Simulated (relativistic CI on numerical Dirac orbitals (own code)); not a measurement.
Computed by Dirac-Coulomb-Breit CI, separate exchange-only KLI orbitals for each configuration, model QED (radiative potential, 1s self-energy scaled to tabulated hydrogen-like ionisation energies), unscaled Slater integrals (own radial code, finite nucleus).

The strongest absorption lines from the ground level of an ion, among the configurations computed and to levels below about 688 eV (vacuum wavelength in Å, gf): 25.125 (0.7), 25.457 (2.7), 32.098 (4.1), 32.116 (2.9), 32.144 (6.4), 37.977 (1.3), 58.913 (5.8), 59.948 (2.8).

Problem. Which ion is it?
A. Nh⁴⁶⁺
B. Mt⁴⁰⁺
C. Md³⁴⁺
D. Mt⁴²⁺

Solution. D. Mt⁴²⁺ has 67 electrons and the ground level 4f14 5s2 5p5 2P°_3/2; the strongest line goes to 4f14 5s2 5p4 5d 2D_5/2. The pattern of lines fixes the number of electrons, and along that sequence the line energies rise steadily with the charge (about as its square where n changes within one kind of shell, about linearly where n is kept but much faster in heavy ions where fine structure, which grows about as Z⁴, sets the gap, and irregularly where shells cross), which fixes Z. Configurations outside the model, such as inner-shell arrays, can give stronger lines. At this charge energies of transitions that change n are usually good to better than 1 %, and those within a shell (Δn = 0) to a few per cent.

LS names give the leading component of a level, which can be under half, so a name can repeat, a term be missing and a line seem to break the LS rules.

The calculation behind this took 1 s (wall time) on one thread of Arm Neoverse V2. The host was shared with other jobs.
